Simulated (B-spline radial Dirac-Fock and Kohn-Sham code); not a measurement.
**Ionisation energies of uranium ions, computed and tabulated**

The computed values come from a radial B-spline solver: Dirac-Fock energy differences between relaxed states, corrected for Breit and QED terms. Each value is the difference of the configuration-average energies of two neighbouring ions in their tabulated ground configurations. No correlation. NIST's values refer to the lowest levels; many for high charge states are themselves semi-empirical or theoretical. Where a p, d or f shell is open in either ion the computed value averages over both j values and all terms, while the table refers to the lowest levels; that difference holds spin-orbit splitting (largest in heavy or highly charged ions), term energies where several electrons share open shells, and correlation, and it can reach 10 % or more.

```csv
ion,configuration,computed (eV),NIST (eV),kind,NIST − computed (eV)
U²⁸⁺,[Kr] 4d10 4f14 5s2 5p2,872.1,930 ± 50,theoretical,+57.87
U²⁹⁺,[Kr] 4d10 4f14 5s2 5p1,906.2,970 ± 50,theoretical,+63.83
U³⁰⁺,[Kr] 4d10 4f14 5s2,1050.4,1070 ± 50,theoretical,+19.64
U³¹⁺,[Kr] 4d10 4f14 5s1,1089.1,1110 ± 60,theoretical,+20.89
U³²⁺,[Kr] 4d10 4f14,1295.4,1210 ± 60,theoretical,-85.44
U³³⁺,[Kr] 4d10 4f13,1359.1,1290 ± 60,theoretical,-69.07
U³⁴⁺,[Kr] 4d10 4f12,1423.8,1370 ± 70,theoretical,-53.79
U³⁵⁺,[Kr] 4d10 4f11,1489.6,1440 ± 70,theoretical,-49.60
U³⁶⁺,[Kr] 4d10 4f10,1556.5,1520 ± 80,theoretical,-36.48
U³⁷⁺,[Kr] 4d10 4f9,1624.4,1590 ± 80,theoretical,-34.42
U³⁸⁺,[Kr] 4d10 4f8,1693.4,1670 ± 80,theoretical,-23.43
U³⁹⁺,[Kr] 4d10 4f7,1763.5,1750 ± 90,theoretical,-13.48
U⁴⁰⁺,[Kr] 4d10 4f6,1834.6,1830 ± 90,theoretical,-4.59
U⁴¹⁺,[Kr] 4d10 4f5,1906.7,1910 ± 100,theoretical,+3.26
U⁴²⁺,[Kr] 4d10 4f4,1979.9,1990 ± 100,theoretical,+10.08
U⁴³⁺,[Kr] 4d10 4f3,2054.1,2070 ± 100,theoretical,+15.86
U⁴⁴⁺,[Kr] 4d10 4f2,2129.4,2140 ± 110,theoretical,+10.61
U⁴⁵⁺,[Kr] 4d10 4f1,2205.7,2220 ± 110,theoretical,+14.35
U⁴⁶⁺,[Kr] 4d10,2600.2,2578 ± 4,theoretical,-22.21
```

Task: Where in this range is the largest relative jump, and why?

Result: From U³¹⁺ (1089.1 eV) to U³²⁺ (1295.4 eV), a factor of 1.19. The configuration goes from [Kr] 4d10 4f14 5s1 to [Kr] 4d10 4f14, so the next electron comes out of a deeper subshell.
